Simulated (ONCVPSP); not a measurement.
## Hardness and transferability of assorted potentials

Generated with ld1.x 7.5 (TM, RRKJ, ultrasoft, PAW), atompaw 4.2 or ONCVPSP 4.0.1. The cutoff is in Ry: for ld1.x and atompaw files where the sum of valence levels is converged to 10 mRy in a Bessel basis, for ONCV files where the hardest occupied wave has 1 mHa per electron of residual kinetic energy. The error is the largest all-electron minus pseudo excitation energy over each file’s own test configurations (ionisations up to +4, promotions, holes and added fractions of an electron), all of which were solved. The labels leave out finer settings (local radius, basis sizes, second energies), which also bear on the numbers. Spin-polarised tests are not counted. The rows are a selection from randomly drawn settings: files with unsolved tests, undetermined cutoffs or missed reference levels are left out.

A true bound ghost makes a file unfit for plane-wave use even where its test errors are small: the radial tests pick states by their node count and pass the ghost by.

```csv
element,potential,cutoff (Ry),largest error (meV),bound ghosts
Cr,"ONCV, LDA (Perdew-Wang 92), scalar-relativistic, rc 1.35/1.85/1.35 (spd), local d, core correction yes, reference 3s2 3p6 3d5 4p1, qcut 8.8/7.8/10.4, projectors 3/3/0",90,-10,p
Rh,"ONCV, PBE, scalar-relativistic, rc 1.75/1.75/1.80 (spd), local p, core correction no, reference 4s2 4p6 4d8 5s1, qcut 7.3/8.1/9.6, projectors 2/0/2",52,+7.9,none
Cd,"ONCV, PBE, scalar-relativistic, rc 1.45/1.40/1.60 (spd), local smoothed, core correction no, reference 4s2 4p6 4d10 5s2, qcut 9.6/9.6/11.8, projectors 2/2/1",76,-7.3,none
Ce,"ONCV, LDA (Perdew-Wang 92), scalar-relativistic, rc 2.55/2.85/3.75/1.65 (spdf), local smoothed, core correction yes, reference 4f1 5s2 5p6 5d1 6s2, qcut 4.1/4.9/4.2/11, projectors 2/2/2/3",97,+22,"s, d, p"
At,"ONCV, LDA (Perdew-Zunger), scalar-relativistic, rc 1.70/1.75/1.30 (spd), local smoothed, core correction yes, reference 5d10 6s2 6p5, qcut 3.6/4.7/11.2, projectors 2/1/2",119,-47,"s, p"
At,"ONCV, revPBE, scalar-relativistic, rc 1.60/2.00 (sp), local smoothed, core correction yes, reference 6s1.5 6p5.5, qcut 4.2/4.6, projectors 2/3",195,-40,"s, p"
Np,"ONCV, PBE, fully relativistic, rc 3.55/3.40/2.85/1.60 (spdf), local smoothed, core correction no, reference 5f4 6d1 7s1, qcut 2/2.7/3.4/12.1, projectors 2/2/2/2",97,+473,"s, p3/2, p1/2"
```

Task: Fill in the row for In: ONCV, PBE, scalar-relativistic, rc 1.65/1.35/1.70 (spd), local smoothed, core correction yes, reference 4s2 4p6 4d10 5s2, qcut 6.6/10.8/9.5, projectors 2/2/1.

Result: cutoff 68 Ry, largest error -743 meV, bound ghosts: none.

Task: Fill in the row for Bi: ONCV, PBE, scalar-relativistic, rc 1.85/2.65/1.35/2.05 (spdf), local smoothed, core correction no, reference 5d10 6s1 6p4, qcut 2.7/3.2/6/5.3, projectors 2/2/3/2.

Result: cutoff 199 Ry, largest error -55 meV, bound ghosts: s, p.

Run times: 9 timed runs behind this took 3.9 to 13 s of wall time each (median 5.8 s), on one thread (processor not recorded).
